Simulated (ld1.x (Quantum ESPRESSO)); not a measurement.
## Pseudopotential generation for silicon: TM, PW91, scalar-relativistic.

ld1.x (Quantum ESPRESSO) 7.5 input, shortened:

```
&input
   title='Si', zed=14., rel=1, dft='PW91', iswitch=3,
   config='[Ne] 3s2 3p2'
 /
 &inputp
   pseudotype=2, tm=.true., lloc=1,
   nlcc=.false.
 /
2
3S  1  0   2.00   0.00  1.90  1.90  0.0
3P  2  1   2.00   0.00  2.20  2.20  0.0
 &test
   configts(1)='3s2 3p2'
 /
```

All-electron outer shells of the reference configuration (PW91, scalar-relativistic, ld1.x):

| shell | level (eV) | outermost node (bohr) | outermost maximum (bohr) |
| --- | --- | --- | --- |
| 2s | -139.56 | 0.15 | 0.45 |
| 2p | -95.72 | – | 0.39 |
| 3s | -10.86 | 0.72 | 1.77 |
| 3p | -4.12 | 0.72 | 2.14 |

Task: Does the generator finish with these settings?

Result: Yes, a potential is produced and its reference levels are reproduced.

Task: Estimate the cutoffs (Ry, on a coarse ladder) from which the occupation-weighted sum of valence levels, in a spherical-Bessel basis at the reference potential, stays within 10 and 1 mRy of its value at 400 Ry.

Result: 15 Ry and 35 Ry.

Task: Does the potential have ghost states?

Result: No extra level below or beside the all-electron valence levels (s, p, d, f tested).

Task: Which valence shell sets the plane-wave cutoff?

Result: 3s: its level needs 35 Ry to come within 1 mRy, against 8 Ry for 3p.

Task: Tests: 3s2 3p1; 3s2 3p0; 3s1 3p0; 3s2 3p1.5; 3s0 3p4; 3s2 3p2.3; 3s1 3p3. Which has the largest error in its energy relative to the reference configuration, and how large is it?

Result: 3s1 3p0, with +87 meV (all-electron minus pseudo) on +57.88 eV.

Time and hardware: the run behind this took 3.5 s of wall time on one thread (processor not recorded).
